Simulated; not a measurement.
Fe VIII, configuration [Ar] 3d1.

All-electron calculation, scalar-relativistic Kohn-Sham, PBE, spin-polarised, spherical densities, finite nucleus; open shells are filled with parallel spins first; Fermi nuclear charge, rms radius 3.7377 fm. Program: a radial shooting solver on a logarithmic mesh with Libxc functionals.

Energy parts (eV):
part                      energy
total                 -34217.422
kinetic                34639.181
electron-nucleus      -79023.287
Hartree                11558.431
exchange-correlation   -1391.748

Orbitals (lengths in bohr, moments of r in powers of bohr; r(max) is where P^2 peaks; r(90%) holds 90 % of the orbital's charge):
1s down: occ. 1; eigenvalue (eV) -7145.360; r(90%) 0.104; <1/r> 25.97; r(max) 0.03827
1s up: occ. 1; eigenvalue (eV) -7145.358; r(90%) 0.104; <1/r> 25.97; r(max) 0.03827
2s up: occ. 1; eigenvalue (eV) -970.6303; r(90%) 0.413; <1/r> 5.561; r(max) 0.2224
2s down: occ. 1; eigenvalue (eV) -969.7805; r(90%) 0.413; <1/r> 5.565; r(max) 0.2224
2p up: occ. 3; eigenvalue (eV) -849.0755; r(90%) 0.385; <1/r> 5.453; r(max) 0.1800
2p down: occ. 3; eigenvalue (eV) -848.4310; r(90%) 0.385; <1/r> 5.457; r(max) 0.1799
3s up: occ. 1; eigenvalue (eV) -228.6776; r(90%) 1.12; <1/r> 1.871; r(max) 0.6800
3s down: occ. 1; eigenvalue (eV) -226.9855; r(90%) 1.12; <1/r> 1.867; r(max) 0.6805
3p up: occ. 3; eigenvalue (eV) -193.1985; r(90%) 1.17; <1/r> 1.766; r(max) 0.6821
3p down: occ. 3; eigenvalue (eV) -191.5304; r(90%) 1.17; <1/r> 1.762; r(max) 0.6828
3d up: occ. 1; eigenvalue (eV) -137.6233; r(90%) 1.24; <1/r> 1.568; r(max) 0.6213
3d down: occ. 0; eigenvalue (eV) -135.9029; r(90%) 1.25; <1/r> 1.563; r(max) 0.6232

The highest occupied level is 3d up at -137.62 eV. The spin density at the nucleus is -0.3371 e/bohr^3 (1s -0.0121, 2s -0.9073, 3s 0.5823).

Run time: the calculation behind this needed 0.12 s of wall time on one thread (processor not recorded).
